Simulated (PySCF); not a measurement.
O4Re, charge -1, singlet, geometry from GFN2-xTB (such geometries of metal compounds can be far from the true shape) (core potentials on Re).

The PySCF input:
```python
from pyscf import gto, scf, dft

mol = gto.M(
    atom='''
Re   -0.000000   -0.000000   -0.000000
O     1.398159   -0.281745   -0.911876
O     0.426408    0.285156    1.613260
O    -0.812781    1.351124   -0.616115
O    -1.011786   -1.354535   -0.085269
''',
    basis='def2-svp',
    ecp={'Re': 'def2-svp'},
    charge=-1,
    spin=0,
    verbose=4,
)

mf = dft.RKS(mol)
mf.xc = 'b3lyp'
mf.kernel()
```

Question: What does this run give for the number of basis functions, HOMO energy, nuclear repulsion energy, Mulliken (on the basis functions themselves) charges in atom order, HOMO-LUMO gap, total energy?

Answer: 
```yaml
number_of_basis_functions: 88
HOMO energy: -3.13 eV
nuclear_repulsion_energy: 223.5527 Eh
Mulliken (on the basis functions themselves) charges in atom order: Re1 0.99, O2 -0.50, O3 -0.50, O4 -0.50, O5 -0.50
HOMO-LUMO gap: 7.38 eV
total_energy: -379.1912 Eh
```
